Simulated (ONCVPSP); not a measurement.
## Cutoff test, radium, ONCV

```
Element                 : radium (Ra)
Generator               : ONCVPSP 4.0.1
Type                    : optimised norm-conserving Vanderbilt (ONCV)
Functional              : PBE
Relativity              : scalar-relativistic
Frozen core             : [Xe] 4f14 5d10
Valence charge          : 10
Reference configuration : 6s2 6p6 7s1 (charge +1)
Partial waves           : 6s+7s: rc 2.65 bohr, ncon 4, nbas 8, qcut 3.4 1/bohr, 2 projectors; 6p: rc 3.45 bohr, ncon 4, nbas 8, qcut 3.3 1/bohr, 2 projectors, debl 1.8 Ha; d scattering state at 0.43 Ha: rc 2.75 bohr, ncon 3, nbas 8, qcut 3.3 1/bohr, 2 projectors, debl 2.4 Ha
Local potential         : polynomial inside 2.35 bohr (lpopt 5, dvloc0 3 Ha)
Core correction         : Teter function, fcfact 2.5, rcfact 1.05
```

In the p channel the program set the typed energies aside and used -0.816, 0.050 Ha. In the d channel the program set the typed energies aside and used 0.050, 2.450 Ha.

Q: For each optimised wave give the share of its norm inside rc, the residual kinetic energy above qcut (Ha) and the cutoffs (Ha) for errors of 10, 1, 0.1 and 0.01 mHa per electron.

A:

| wave | norm inside rc | residual KE | 10 mHa | 1 mHa | 0.1 mHa | 0.01 mHa |
| --- | --- | --- | --- | --- | --- | --- |
| 6s | 0.950 | 3.9e-04 | 1.9 | 5.0 | 17.6 | 26.3 |
| 7s | 0.088 | 4.8e-04 | 1.8 | 5.1 | 11.2 | 29.5 |
| 6p | 0.958 | 2.3e-06 | 2.7 | 3.6 | 4.5 | 5.3 |
| p projector 2 | 0.095 | 4.9e-06 | 2.2 | 3.1 | 3.9 | 5.1 |
| d projector 1 | 0.152 | 1.1e-05 | 2.3 | 3.3 | 4.1 | 6.8 |
| d projector 2 | 0.134 | 2.0e-03 | 4.9 | 6.9 | 30.7 | 50.8 |

The occupied waves need 5.1 Ha and 18 Ha for 1 and 0.1 mHa.

Time and hardware: the ONCVPSP run behind this took 7.1 s of wall time on one thread (processor not recorded).
